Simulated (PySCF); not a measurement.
## Pa⁸⁵⁺: ionisation energy

Pa⁸⁵⁺ [He] 2s2 2p2 (3P) → Pa⁸⁶⁺ [He] 2s2 2p1 (2P), as a difference of total energies. Calculation: PySCF 2.14, in an even-tempered Gaussian basis (18 s from 73 bohr⁻², ratio 2.2; 13 p from 95 bohr⁻², ratio 2.2; 5 d from 350 bohr⁻², ratio 2.4; 5 f from 520 bohr⁻², ratio 2.4; 4 g from 780 bohr⁻², ratio 2.4); the spin-free X2C one-electron Hamiltonian (Gaussian nucleus). Correlated levels: nothing frozen; virtual orbitals above 40 to 60 times the deepest correlated orbital energy dropped. The calculations carry no spin-orbit coupling.

```csv
method,ionisation energy (eV)
UHF,27615.2
LDA,27603.6
PBE,27612.2
PBE0,27613.2
r2SCAN,27620.8
PW91,27614.8
r2SCAN0,27619.7
MP2 (all electrons),27615.7
SCS-MP2 (all electrons),27615.3
```

Spin-orbit coupling is strong in these open shells (close to jj coupling). The scalar numbers leave it out and a first-order estimate fails, so it can dominate the gap to the real levels.

For this ion Breit and QED terms and the two-electron picture change, all absent here, outweigh the differences among the correlated methods.

For comparison: 30230 ± 220 eV (theoretical estimate listed by NIST; NIST Atomic Spectra Database, ionization energies).
